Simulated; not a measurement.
Consider the ligand exchange at a B–C bond: `CC[BH][AlH][CH3]` + H₂S → `[CH3][AlH][BH]S` + ethane.

Computed with an electronic-structure code on PBE0-D4/def2-TZVP structures; ΔE is electronic, products minus reactants. CCSD(T)/CBS is the MP2 limit (def2-TZVPP, def2-QZVPP) plus CCSD(T) − MP2 in def2-TZVPP, frozen cores. This one scheme is used for every species. Functionals use def2-TZVPP. B3LYP here is the variant with VWN-RPA as its local correlation; programs differ in this. One conformer a species, not always the lowest.

Question: Is it downhill or uphill in electronic energy at CCSD(T)/CBS, and by how much? (Estimate.)

Answer: the program gave: Downhill: ΔE = -116.7 kJ/mol.

Question: What do these levels give: PBE-D4, PBE0-D4, B2PLYP, PBE, B3LYP, HF/def2-TZVPP, CCSD(T)/def2-TZVPP, MP2/def2-QZVPP, SCS-MP2/def2-QZVPP, HF/CBS(def2), MP2/CBS(def2), CCSD/CBS(def2)? (An estimate is asked.)

Answer: Computed: PBE-D4 -123.9, PBE0-D4 -121.2, B2PLYP -122.1, PBE -126.0, B3LYP -122.4, HF/def2-TZVPP -113.7, CCSD(T)/def2-TZVPP -116.9, MP2/def2-QZVPP -119.6, SCS-MP2/def2-QZVPP -117.1, HF/CBS(def2) -112.7, MP2/CBS(def2) -119.9, CCSD/CBS(def2) -113.9 kJ/mol.

Largest T1 diagnostic among the species: 0.014.

In def2-TZVPP, CCSD(T) changes the Hartree–Fock value by −3.1 kJ/mol (the triples alone add −2.7 kJ/mol) and MP2 changes it by −6.3 kJ/mol.

Wall-clock times of runs on species here (3 to 15 atoms): PBE-D4/def2-TZVPP single point (4 runs), 0.2 to 3.5 s each on 2 to 4 threads; CCSD(T)/def2-QZVPP single point (2 runs), 8 s to 4.8 min each on 2 threads. They ran on AMD EPYC 9R14 or Arm Neoverse V1 (where recorded). Some hosts were shared, and the program was a development build.
